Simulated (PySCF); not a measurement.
CAuClO, singlet, geometry from GFN2-xTB (such geometries of metal compounds can be far from the true shape) (core potentials on Au).

Input for PySCF:
```python
from pyscf import gto, scf, dft, solvent

mol = gto.Mole()
mol.atom = '''
    Au    0.00634769   -0.01773416    0.00892260
    Cl   -0.21206634    1.59205793   -1.43246823
    O     0.25702486   -2.18252606    2.02321220
    C     0.17457695   -1.36729628    1.24356278
'''
mol.basis = 'def2-svp'
mol.ecp = {'Au': 'def2-svp'}
mol.verbose = 4
mol.build()

mf = dft.RKS(mol)
mf.xc = 'pbe0'
mf = mf.PCM()
mf.with_solvent.method = 'C-PCM'
mf.with_solvent.eps = 19.264
mf.kernel()
```

Problem. What nuclear repulsion energy does PySCF with PBE0/def2-SVP, C-PCM(2-propanol) give?

Solution. 188.5757 Eh

Problem. What HOMO-LUMO gap does PBE0/def2-SVP, C-PCM(2-propanol) give?

Solution. 6.63 eV

Problem. What is the computed number of basis functions (PBE0/def2-SVP, C-PCM(2-propanol))?

Solution. 78
